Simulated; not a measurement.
A trace of molecular dynamics of BFH$_{5}$NO$_{2}$ (10 atoms, charge 0, multiplicity 1).

Method: RKS BLYP-D4/cc-pVDZ.

- ensemble: NVE (velocity Verlet)
- starting velocities drawn for: 300 K
- seed: 9423

```
time (fs)  T (K)  potential energy less start (eV)  conserved less start (meV/atom)
      0.0    300                             0.000                             0.00
      4.0    214                             0.089                             0.08
      8.0    164                             0.142                             0.12
     12.0    197                             0.108                             0.16
     16.0    257                             0.046                             0.17
     20.0    307                            -0.006                             0.13
     24.0    390                            -0.092                             0.07
     28.0    499                            -0.206                             0.05
     32.0    593                            -0.302                             0.05
     36.0    598                            -0.307                             0.07
     40.0    559                            -0.267                             0.12
     44.0    573                            -0.281                             0.11
     48.0    597                            -0.306                             0.11
     52.0    579                            -0.287                             0.13
     56.0    494                            -0.199                             0.13
     60.0    448                            -0.152                             0.10
     64.0    467                            -0.172                             0.08
     68.0    465                            -0.170                             0.06
     72.0    386                            -0.088                             0.05
     76.0    319                            -0.019                             0.10
     80.0    359                            -0.060                             0.11
     84.0    402                            -0.104                             0.12
     88.0    353                            -0.053                             0.14
     92.0    256                             0.047                             0.15
     96.0    263                             0.039                             0.09
    100.0    315                            -0.015                             0.05
```

Task: Is this trajectory sound?

Result: The conserved energy stayed within 0.2 meV per atom of its start (net change 0.047 meV per atom), so the integration is sound. The kinetic energy rose, since the run started high on the potential surface and went downhill. It ends in pieces (BH4NO2 + FH), so much of that is their flight and rotation, not heat. A run of 0.1 ps of so small a system gives no equilibrium averages. The orbitals stay closed-shell, which can raise the energy where a bond breaks towards radicals; this wasn't checked here. The time step was 0.5 fs.

Run time: 2.4 min on 2 threads of Intel(R) Xeon(R) 6975P-C (Granite Rapids) (shared host), peak memory 0.15 GiB.
